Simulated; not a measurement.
Compare A (`BNCOC=C`) with its isomer B (`BCO/C=N/C`).

Gas-phase electronic energies from the program, PBE0-D4/def2-TZVP geometries. CCSD(T)/CBS adds triple-zeta CCSD(T) − MP2 to the extrapolated MP2 energy (def2 sets, frozen cores). Functionals use def2-TZVPP. B3LYP here is the variant with VWN-RPA as its local correlation; programs differ in this. One conformer a species, not always the lowest.

Which isomer does CCSD(T)/CBS put lower? Give the gap. (Estimate.)

The calculation gave: A, by 129.6 kJ/mol.

Give E(B) − E(A) in kJ/mol with CCSD/def2-TZVPP, CCSD(T)/def2-TZVPP, MP2/def2-TZVPP, ωB97M-V, HF/def2-TZVPP, B3LYP, PBE0-D4. (Estimate.)

The program gave: CCSD/def2-TZVPP 126.4, CCSD(T)/def2-TZVPP 127.2, MP2/def2-TZVPP 128.3, ωB97M-V 125.4, HF/def2-TZVPP 117.2, B3LYP 122.7, PBE0-D4 122.8. None reverses the order clearly.

Largest T1 diagnostic: 0.013.

In def2-TZVPP, CCSD(T) changes the Hartree–Fock value by +10.0 kJ/mol (the triples alone add +0.8 kJ/mol) and MP2 changes it by +11.1 kJ/mol.

Wall-clock times of runs on species here (14 atoms): PBE0-D4/def2-TZVPP single point (2 runs), 2.3 to 2.5 s each; CCSD(T)/def2-TZVPP single point (2 runs), 3.8 to 7.6 min each. They ran on 4 threads of Intel Xeon 6975P-C or Intel Xeon Platinum 8488C. The hosts were shared, so the times are rough. The program was a development build.
